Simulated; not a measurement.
Reactions of C2H7AlSe, SMILES `[CH3][Al]([CH3])[SeH]`.

Program: an electronic-structure code. Geometries: PBE0-D4/def2-TZVP. ΔE: electronic, gas phase. CCSD(T)/CBS adds triple-zeta CCSD(T) − MP2 to the extrapolated MP2 energy (def2 sets, frozen cores). This one scheme is used for every species. Double bonds are as drawn, so ΔE can hold a change between cis and trans. def2 core potentials past Kr. For Se, Sn outer-core shells are correlated without core-valence functions, which leaves a few kJ/mol of doubt a bond. Scalar relativity is left out up to krypton. Each species was taken in one conformer, which may not be the lowest.

| reaction | CCSD/CBS(def2) (kJ/mol) | CCSD(T)/CBS(def2) (kJ/mol) |
| --- | --- | --- |
| `[CH3][Al]([CH3])[SeH]` + `C=CC=[Se]` → `C=CC(=[Se])[SeH]` + `[CH3][AlH][CH3]` | 161 | 156 |
| `[CH3][Al]([CH3])[SeH]` + `C1=NCC1` → `[CH3][AlH][CH3]` + `[SeH]C1CC=N1` | 177 | 175 |
| `[CH3][Al]([CH3])[SeH]` + H₂O → `[CH3][Al]([CH3])[OH]` + H₂Se | -9 | -7 |
| `[CH3][Al]([CH3])[SeH]` + `C#[C][SnH]([Cl])[Cl]` → `[Cl][SnH]([Cl])[SeH]` + `C#[C][Al]([CH3])[CH3]` | -2 | -1 |
| `[CH3][Al]([CH3])[SeH]` + `C/C(O)=C/Cl` → `[CH3][Al]([CH3])[Cl]` + `C/C(O)=C\[SeH]` | -46 | -44 |
| `[CH3][Al]([CH3])[SeH]` + `CO[SiH2]C` → `CO[SiH](C)[SeH]` + `[CH3][AlH][CH3]` | 59 | 58 |
| `[CH3][Al]([CH3])[SeH]` + `O[Si](O)(F)Cl` → `[CH3][Al]([OH])[SeH]` + `C[Si](O)(F)Cl` | -40 | -41 |
| `[CH3][Al]([CH3])[SeH]` + `CBOC` → `COB(C)[SeH]` + `[CH3][AlH][CH3]` | 70 | 68 |
| `[CH3][Al]([CH3])[SeH]` + `Oc1ccccn1` → `[CH3][Al]([OH])[SeH]` + `Cc1ccccn1` | -138 | -137 |
| `[CH3][Al]([CH3])[SeH]` + `NCN` → `NC[SeH]` + `[CH3][Al]([CH3])[NH2]` | 24 | 24 |

Largest T1 diagnostic: 0.018, for `C=CC=[Se]`.

Wall-clock times of runs on species here (3 to 14 atoms): PBE0-D4/def2-TZVP relaxation (27 runs), 0.8 s to 3.8 min each on 2 to 4 threads, plus one NVIDIA H100 GPU for 3 of the runs; PBE0-D4/def2-TZVP vibrational analysis (23 runs), 0.8 s to 4.7 min each on 2 to 4 threads, plus one NVIDIA H100 GPU for one of the runs. They ran on various AMD EPYC, Arm Neoverse and Intel Xeon processors (where recorded). Some hosts and some GPUs were shared with other jobs. The program was a development build.
